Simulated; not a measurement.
Reaction (ligand exchange at a B–C bond): `BCBN` + `N=CO` → `NB/N=C/O` + `BC`

Isolated molecules relaxed with PBE0-D4/def2-TZVP; ΔE leaves out vibrations. CCSD(T)/CBS adds triple-zeta CCSD(T) − MP2 to the extrapolated MP2 energy (def2 sets, frozen cores). This one scheme is used for every species. Functionals use def2-TZVPP. Each species was taken in one conformer, which may not be the lowest.

CCSD(T)/CBS gives -51.7 kJ/mol.

(1) Another level gave -54.0 kJ/mol. Which?
A. PBE0/def2-TZVPP
B. CAM-B3LYP/def2-TZVPP
C. HF/def2-TZVPP
D. revPBE-D4/def2-TZVPP

Largest T1 diagnostic among the species: 0.015.

Results:

(1) A. PBE0 -54.0, CAM-B3LYP -60.3, revPBE-D4 -49.7, HF/def2-TZVPP -69.2 kJ/mol.

From BLYP to BHLYP (50 % exact exchange), in def2-TZVPP and without D4, ΔE moves by −3.9 kJ/mol. Leaving LDA and LC-ωPBE aside and taking each functional with its dispersion term where it has one, the values, not all of them listed here, spread over 12.2 kJ/mol, from BHLYP-D4 to revPBE-D4.

CCSD(T)/CBS has its own doubt, a few kJ/mol and more with outer-core shells, so smaller differences from it don't rank the levels.

Wall-clock times of runs on species here (6 to 11 atoms): revPBE-D4/def2-TZVPP single point (4 runs), 0.75 to 2.5 s each; PBE0-D4/def2-TZVP vibrational analysis (4 runs), 23 s to 2.7 min each. They ran on 2 threads of Arm Neoverse V1 or Arm Neoverse V2 (where recorded). Some hosts were shared with other jobs. The program was a development build.
